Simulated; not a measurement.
RhCp(isoprene) (C₁₀H₁₃Rh). Charge 0, multiplicity 1. Geometry PBE-D4/def2-SVP, basis def2-TZVP.

Cartesian coordinates in Å:
```
Rh -0.0308 0.3799 0.2129
C 0.1764 -0.8046 2.1233
C -0.6958 0.3310 2.3341
C 0.0631 1.5230 2.1202
C 1.4046 1.1242 1.7495
C 1.4772 -0.3092 1.7896
H -0.1076 -1.8581 2.2353
H -1.7527 0.2825 2.6226
H -0.3019 2.5518 2.2200
H 2.2358 1.8055 1.5295
H 2.3674 -0.9152 1.5833
C -1.6881 -0.2819 -0.9513
C -0.4448 -0.6790 -1.5724
C -0.0638 -2.1107 -1.8365
C 0.4698 0.4106 -1.8323
C 0.0445 1.7283 -1.4382
H -2.3148 -1.0878 -0.5326
H 1.0338 -2.2595 -1.7888
H -0.5432 -2.7916 -1.1054
H -0.4047 -2.4212 -2.8487
H 1.4946 0.1913 -2.1770
H 0.8103 2.5209 -1.4081
H -2.2636 0.5773 -1.3363
H -0.9659 2.0925 -1.6926
```

```tsv
run	HOMO (eV)	LUMO (eV)
A	-4.58	-1.35
B	-5.60	-0.31
C	-6.37	0.88
D	-8.01	1.84
E	-5.11	-0.80
F	-4.70	-1.18
```

In the def2 sets Rh takes a core potential; there is no spin–orbit coupling. LC-ωPBE has ω = 0.4 bohr⁻¹. Single mean-field runs in def2-TZVP are fitted with def2-universal-jkfit.

Task: The runs used BHLYP, LC-ωPBE, PBE, PBE0, r2SCAN, r2SCANh. Estimate which is which.

Result: A PBE (0 % exact exchange); B PBE0 (25 % exact exchange); C BHLYP (50 % exact exchange); D LC-ωPBE (range-separated); E r2SCANh (10 % exact exchange); F r2SCAN (0 % exact exchange). Exact exchange lowers occupied and raises empty levels; among semilocal functionals meta-GGAs tend to open the gap a little, and such runs are hard to tell apart. The gap grows from 3.23 eV (PBE) to 9.85 eV (LC-ωPBE).

Run times: 6 timed runs behind this (inputs of 24 atoms) took 2.1 to 3.4 s of wall time each (median 2.7 s), on one NVIDIA H100 GPU, with 2 threads of AMD EPYC 7R13. Among them: PBE-D4/def2-TZVP single point, 2.1 s; LC-wPBE/def2-TZVP single point, 3.4 s. This isn't a like-for-like benchmark. The hosts and some GPUs were shared, and the program was a development build.
